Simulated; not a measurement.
Rn4+, 82 electrons, occupied as [Xe] 4f14 5d10 6s1.5 6p2 6d0.5 (fractional occupations, a model configuration). Calculated with a radial shooting solver on a logarithmic mesh with Libxc functionals: scalar-relativistic Kohn-Sham, PBE, spin-unpolarised, spherical densities, finite nucleus; Fermi nuclear charge, rms radius 5.6915 fm.

Local quantities along the radius. ELF = 1/(1 + alpha^2) is the electron localisation function; alpha = (tau - tau_W)/tau_unif compares the Pauli kinetic energy density with that of the uniform gas; s = |grad rho|/(2 (3 pi^2)^(1/3) rho^(4/3)) is the reduced gradient; r v_xc is r times the local exchange-correlation potential (hartree bohr). tau is taken from the large components.

r (bohr)	ELF	alpha	s	r v_xc
0.001485	0.999	0.02582	0.7717	-0.1872
0.001729	0.999	0.02803	0.7303	-0.2029
0.002029	0.999	0.03097	0.6948	-0.2217
0.002362	0.999	0.03457	0.6682	-0.2416
0.002772	0.998	0.03950	0.6473	-0.2648
0.003227	0.998	0.04570	0.6338	-0.2887
0.003786	0.997	0.05453	0.6262	-0.3155
0.004408	0.996	0.06609	0.6252	-0.3424
0.005173	0.993	0.08332	0.6307	-0.3714
0.006022	0.989	0.1071	0.6421	-0.3990
0.007067	0.980	0.1445	0.6602	-0.4272
0.008227	0.962	0.1990	0.6825	-0.4522
0.009655	0.923	0.2888	0.7084	-0.4754
0.01124	0.848	0.4229	0.7299	-0.4939
0.01319	0.711	0.6381	0.7376	-0.5094
0.01535	0.542	0.9189	0.7134	-0.5210
0.01802	0.396	1.235	0.6361	-0.5321
0.02098	0.336	1.406	0.5161	-0.5485
0.02462	0.365	1.320	0.3827	-0.5891
0.02866	0.470	1.063	0.3006	-0.6561
0.03363	0.613	0.7947	0.2815	-0.7398
0.03915	0.711	0.6369	0.3131	-0.8125
0.04594	0.742	0.5892	0.3751	-0.8690
0.05349	0.693	0.6662	0.4391	-0.8974
0.06277	0.549	0.9055	0.4764	-0.9019
0.07307	0.397	1.232	0.4347	-0.8962
0.08575	0.354	1.351	0.3073	-0.9236
0.09983	0.458	1.089	0.2142	-1.024
0.1171	0.627	0.7717	0.2254	-1.152
0.1364	0.708	0.6416	0.3101	-1.228
0.16	0.655	0.7257	0.4237	-1.232
0.1863	0.456	1.093	0.4783	-1.172
0.2186	0.296	1.542	0.3534	-1.115
0.2545	0.381	1.274	0.1772	-1.225
0.2987	0.609	0.8011	0.1729	-1.399
0.3477	0.714	0.6322	0.2799	-1.496
0.4081	0.679	0.6878	0.4262	-1.474
0.4751	0.515	0.9702	0.5471	-1.359
0.5575	0.331	1.423	0.5394	-1.222
0.649	0.350	1.361	0.3927	-1.201
0.7616	0.555	0.8953	0.3400	-1.286
0.8866	0.673	0.6978	0.4246	-1.319
1.04	0.638	0.7533	0.5695	-1.267
1.211	0.508	0.9845	0.7100	-1.161
1.421	0.367	1.314	0.8139	-1.040
1.655	0.316	1.472	0.8637	-0.9556
1.942	0.341	1.392	0.9518	-0.8942
2.261	0.346	1.374	1.163	-0.8207
2.653	0.244	1.760	1.571	-0.7033
3.088	0.108	2.873	2.190	-0.5902
3.624	0.031	5.605	3.233	-0.5087
4.219	0.008	11.29	4.960	-0.4404
4.951	0.002	25.39	8.544	-0.3406
5.764	0.000	63.14	16.02	-0.2288
6.764	0.000	209.1	35.57	-0.1271

On this mesh the ELF has minima near r = 0.021, 0.086, 0.22, 0.56 bohr, which separate the shells, and maxima near 0.046 (0.74), 0.14 (0.71), 0.35 (0.71), 0.89 (0.67), 2.3 (0.35).

Timing: the run behind this took 0.26 s of wall time on one thread of Intel Xeon Platinum 8259CL. The host was shared, so the time is rough.
